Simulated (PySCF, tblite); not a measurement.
Isomers of C6H5N3, one GFN2-xTB conformer each. Single-point energies are computed at PBE0/pcSseg-1 (PySCF, gas phase, no added dispersion term), electronic only.

Task: Rank them by PBE0/pcSseg-1 energy, lowest first (kJ/mol).
A. `C#Cc1ncc(C)nn1`
B. `C#CC1=NN=CN=C1C`
C. `c1ccn2nncc2c1`
D. `C#Cc1nncc(C)n1`
E. `[CH2:1]=[CH:2][n:3]1[cH:4][cH:5][c:6]([C:7]#[N:8])[n:9]1` with C1–C2–N3–C4 180°
F. `[CH2:1]=[CH:2][c:3]1[cH:4][c:5]([C:6]#[N:7])[nH:8][n:9]1` with C1–C2–C3–C4 180°
G. `Cc1cnncc1C#N`

Result: C (0.0), F (43.5), G (52.1), E (57.4), B (201.1), D (210.1), A (213.0).

As drawn, the highest has a C≡C bond, which the lowest lacks. Neighbours about 10 kJ/mol apart or less (C=Cc1cc(C#N)[nH]n1 and Cc1cnncc1C#N; Cc1cnncc1C#N and C=Cn1ccc(C#N)n1; C#Cc1nncnc1C and C#Cc1nncc(C)n1; C#Cc1nncc(C)n1 and C#Cc1ncc(C)nn1) can change places with a better method, another conformer or zero-point energy. GFN2-xTB itself gives, in the same order: 0.0, 142.3, 129.6, 122.3, 208.3, 214.3, 217.7. Both levels put the same isomer lowest; measured from each level's own lowest isomer, the values differ by up to 98.8 kJ/mol (C=Cc1cc(C#N)[nH]n1: 142.3 against 43.5).

Task: Which frontier levels, dipoles and rotational constants go with these structures?

Result: 
```tsv
SMILES	HOMO (eV, PBE0/pcSseg-1)	LUMO (eV)	dipole (D)	A, B, C (MHz)
c1ccn2nncc2c1	-6.62	-1.48	4.81	4181, 1740, 1229
C=Cc1cc(C#N)[nH]n1	-7.17	-1.49	2.38	7219, 896.3, 797.3
Cc1cnncc1C#N	-7.24	-2.54	3.16	2956, 1546, 1021
C=Cn1ccc(C#N)n1	-7.38	-1.62	6.18	4238, 1101, 873.8
C#Cc1nncnc1C	-6.92	-2.18	3.56	3035, 1603, 1056
C#Cc1nncc(C)n1	-6.90	-2.07	3.25	3533, 1307, 959.9
C#Cc1ncc(C)nn1	-6.90	-2.06	2.81	6079, 1066, 912.1
```

Task: What happens when harmonic zero-point energies from GFN2-xTB frequencies are added?

Result: 
```json
{"SMILES": "c1ccn2nncc2c1", "ZPE (kJ/mol)": "269.4", "electronic (kJ/mol)": "0.0", "with ZPE (kJ/mol)": "0.0"}
{"SMILES": "C=Cc1cc(C#N)[nH]n1", "ZPE (kJ/mol)": "261.7", "electronic (kJ/mol)": "43.5", "with ZPE (kJ/mol)": "35.9"}
{"SMILES": "Cc1cnncc1C#N", "ZPE (kJ/mol)": "259.9", "electronic (kJ/mol)": "52.1", "with ZPE (kJ/mol)": "42.6"}
{"SMILES": "C=Cn1ccc(C#N)n1", "ZPE (kJ/mol)": "261.6", "electronic (kJ/mol)": "57.4", "with ZPE (kJ/mol)": "49.6"}
{"SMILES": "C#Cc1nncnc1C", "ZPE (kJ/mol)": "255.2", "electronic (kJ/mol)": "201.1", "with ZPE (kJ/mol)": "186.9"}
{"SMILES": "C#Cc1nncc(C)n1", "ZPE (kJ/mol)": "254.9", "electronic (kJ/mol)": "210.1", "with ZPE (kJ/mol)": "195.6"}
{"SMILES": "C#Cc1ncc(C)nn1", "ZPE (kJ/mol)": "254.8", "electronic (kJ/mol)": "213.0", "with ZPE (kJ/mol)": "198.3"}
```

The zero-point energies span 14.6 kJ/mol. The order is unchanged.

Wall time of the runs with 14 atoms in the input, where recorded: PBE0/pcSseg-1 NMR shielding in PySCF (7 runs), 24 to 74 s each. They ran on one thread of Arm Neoverse V1 or Intel Xeon at 2.7 GHz (where recorded). Some hosts were shared with other jobs.
